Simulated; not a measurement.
Consider the substitution at a C–S bond: `C[SiH2]SSC` + `N[SiH]([SiH3])Cl` → `CN[SiH]([SiH3])Cl` + `C[SiH2]SS`.

Program: an electronic-structure code. Geometries: PBE0-D4/def2-TZVP. ΔE: electronic, gas phase. CBS: MP2 limit from def2 TZ/QZ plus the TZ coupled-cluster correction, frozen cores. Functionals use def2-TZVPP. Each species was taken in one conformer, which may not be the lowest.

```csv
level,ΔE (kJ/mol)
ωB97M-V,41.8
MP2/def2-TZVPP,45.6
```

(1) What does CCSD(T)/CBS give? (Best estimate.)

Largest T1 diagnostic among the species: 0.011.

Answers

(1) Computed: +43.6 kJ/mol. The listed levels differ from it by -1.8, 2.0 kJ/mol.

At CCSD(T), def2-SVP lies −18.7 kJ/mol from the extrapolated value and def2-TZVPP −3.8 kJ/mol. Leaving LDA and LC-ωPBE aside and taking each functional with its dispersion term where it has one, the values, not all of them listed here, spread over 7.1 kJ/mol, from CAM-B3LYP-D4 to r2SCAN-D4. In def2-TZVPP, CCSD(T) changes the Hartree–Fock value by +4.1 kJ/mol (the triples alone add +1.8 kJ/mol) and MP2 changes it by +9.9 kJ/mol.

CCSD(T)/CBS has its own doubt, a few kJ/mol and more with outer-core shells, so smaller differences from it don't rank the levels.

Wall times of runs on species here: PBE0-D4/def2-TZVP vibrational analysis (4 runs), 88 s to 6.6 min each. They ran on 2 to 4 threads of AMD EPYC 7R13 or Arm Neoverse V1 (where recorded), plus one NVIDIA H100 GPU for one of the runs. Some shared hosts and GPUs; development build.
